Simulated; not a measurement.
Reactions of ClGaH₅NOSi (`[NH2][Ga]([Cl])[O][SiH3]`).

Program: an electronic-structure code. Geometries: PBE0-D4/def2-TZVP. ΔE: electronic, gas phase. CCSD(T)/CBS is the MP2 limit (def2-TZVPP, def2-QZVPP) plus CCSD(T) − MP2 in def2-TZVPP, frozen cores. This one scheme is used for every species. Functionals use def2-TZVPP. For Ga outer-core shells are correlated without core-valence functions, which leaves a few kJ/mol of doubt a bond. Scalar relativity is left out up to krypton. One conformer a species, not always the lowest.

```csv
reaction,CCSD(T)/CBS(def2) (kJ/mol)
`[NH2][Ga]([Cl])[O][SiH3]` + CH₃OH → `C[O][Ga]([NH2])[Cl]` + `O[SiH3]`,?
`[NH2][Ga]([Cl])[O][SiH3]` + `CCC` → `C[CH](C)[Ga]([Cl])[O][SiH3]` + NH₃,44
`[NH2][Ga]([Cl])[O][SiH3]` + H–F → `[NH2][Ga]([F])[Cl]` + `O[SiH3]`,-2
`[NH2][Ga]([Cl])[O][SiH3]` + `BO` → `B[O][Ga]([Cl])[O][SiH3]` + NH₃,0
```

Fill in the missing values. (An estimate is asked.)

The program gave: `[NH2][Ga]([Cl])[O][SiH3]` + CH₃OH → `C[O][Ga]([NH2])[Cl]` + `O[SiH3]`: +19.5 kJ/mol.

Largest T1 diagnostic: 0.014, for `BO`.

Wall times of runs on species here: PBE0-D4/def2-TZVP vibrational analysis (9 runs), 1.2 s to 1.9 min each. They ran on 2 threads of AMD EPYC 7R13 (where recorded), plus one NVIDIA H100 GPU for 2 of the runs. Some shared hosts and GPUs; development build.
